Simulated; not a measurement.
Reactions of CH₇NSiZn (`C[SiH2][Zn][NH2]`).

Gas-phase electronic energies from the program, PBE0-D4/def2-TZVP geometries. CBS: MP2 limit from def2 TZ/QZ plus the TZ coupled-cluster correction, frozen cores. This one scheme is used for every species. Functionals use def2-TZVPP. Elements past krypton have def2 core potentials. For Br, Ge, Sn outer-core shells are correlated without core-valence functions, which leaves a few kJ/mol of doubt a bond. Scalar relativity is left out up to krypton. One conformer a species, not always the lowest.

| reaction | MP2/CBS(def2) (kJ/mol) | PBE0-D4 (kJ/mol) |
| --- | --- | --- |
| `C[SiH2][Zn][NH2]` + H₂ → `C[SiH3]` + `[NH2][ZnH]` | 7 | 6 |
| `C[SiH2][Zn][NH2]` + `[AlH2][Cl]` → `[NH2][Zn][AlH][Cl]` + `C[SiH3]` | -15 | -19 |
| `C[SiH2][Zn][NH2]` + NH₃ → `[NH2][Zn][NH2]` + `C[SiH3]` | 2 | 20 |
| `C[SiH2][Zn][NH2]` + `C=C(O)F` → `C=C(F)O[SiH2]C` + `[NH2][ZnH]` | -77 | -61 |
| `C[SiH2][Zn][NH2]` + `[NH2][SnH3]` → `C[SiH2][NH][SnH3]` + `[NH2][ZnH]` | -48 | -31 |
| `C[SiH2][Zn][NH2]` + `[NH2][GeH3]` → `C[SiH2][NH][GeH3]` + `[NH2][ZnH]` | -43 | -29 |
| `C[SiH2][Zn][NH2]` + `[OH][AlH2]` → `C[SiH2][AlH][OH]` + `[NH2][ZnH]` | 27 | 16 |
| `C[SiH2][Zn][NH2]` + HBr → `[NH2][Zn][Br]` + `C[SiH3]` | -134 | -119 |

(1) Give the CCSD(T)/CBS values in the same order. (Best estimate.)

Largest T1 diagnostic: 0.016, for `[NH2][ZnH]`.

## Answers

(1) The program gave: 3, -18, 8, -73, -43, -39, 22, -131 kJ/mol.

Wall-clock times of runs on species here (2 to 13 atoms): PBE0-D4/def2-TZVPP single point (18 runs), 0.05 to 7.5 s each on 2 to 4 threads, plus one NVIDIA H100 GPU for one of the runs; PBE0-D4/def2-TZVP vibrational analysis (16 runs), 0.15 s to 4.9 min each on 2 to 4 threads. They ran on various AMD EPYC, Arm Neoverse and Intel Xeon processors (where recorded). Some hosts and some GPUs were shared, so the times are rough. The program was a development build.
